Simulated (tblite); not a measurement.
Distances in Å between the heavy atoms of a computed structure (GFN2-xTB; lower triangle, same order across):
```
C1    0.00
C2    1.50  0.00
C3    2.52  1.37  0.00
C4    3.80  2.43  1.36  0.00
C5    4.32  2.82  2.37  1.40  0.00
C6    5.83  4.33  3.76  2.52  1.51  0.00
O7    6.46  5.01  4.54  3.40  2.43  1.41  0.00
C8    3.79  2.42  2.70  2.39  1.39  2.52  3.13  0.00
C9    2.52  1.40  2.34  2.77  2.41  3.80  4.39  1.38  0.00
```

Hydrogens: 3 on C1, 1 on C4, 2 on C6, 1 on O7, 1 on C8, 1 on C9.

Doublet state.

Problem. Which heavy atoms are bonded, and with what formal order?

Solution. C1–C2 (single); C2–C3 (aromatic); C3–C4 (aromatic); C4–C5 (aromatic); C5–C6 (single); C6–O7 (single); C5–C8 (aromatic); C8–C9 (aromatic); C2–C9 (aromatic). The orders are those of one drawing; other resonance forms can be drawn.

Problem. Which species is it?

Solution. `Cc1[c]cc(CO)cc1`, C8H9O.

Problem. Which rings does it hold?

Solution. C2–C3–C4–C5–C8–C9 (6 members, 0.00 Å rms from planarity).

Problem. Classify the heavy atoms.

Solution. C1: carbon bonded to C and 3 H; C2: carbon bonded to 3 C; C3: carbon bonded to 2 C; C4: carbon bonded to 2 C and H; C5: carbon bonded to 3 C; C6: carbon bonded to C, O and 2 H; O7: oxygen bonded to C and H; C8: carbon bonded to 2 C and H; C9: carbon bonded to 2 C and H.

Shape of the structure used: `[CH3:1][c:2]1[c:3][cH:4][c:5]([CH2:6][OH:7])[cH:8][cH:9]1`: C4–C5–C6–O7 105°, H–O7–C6–C5 -57°.

Time and hardware: the GFN2-xTB geometry optimisation behind this (18 atoms in its input) took 0.54 s of wall time on one thread of AMD EPYC 7B13, with a peak memory of 0.18 GiB. The host was shared with other jobs, which can slow a run.
